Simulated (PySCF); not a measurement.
# Correlation energy of Au (gold, neutral)

[Xe] 4f14 5d10 6p1, 2P determinant (an excited configuration). Computed with PySCF 2.14 in x2c-TZVPPall with one added diffuse shell each of s, p, d, f type (12s8p8d4f1g, 113 functions), with scalar relativity by spin-free X2C-1e. Frozen: [Xe] 4f14; 11 electrons correlated.

| level | correlation energy (mhartree) |
| --- | --- |
| CCSD | -314.02 |
| (T) | -13.70 |
| CCSD(T) | -327.72 |

Diagnostics: T1 = 0.027, D1 = 0.1117, largest double amplitude 0.038.

Task: Is a single reference adequate?

Result: Yes, within this model without spin-orbit coupling: T1 lies below 0.03 and no double amplitude reaches 0.07.
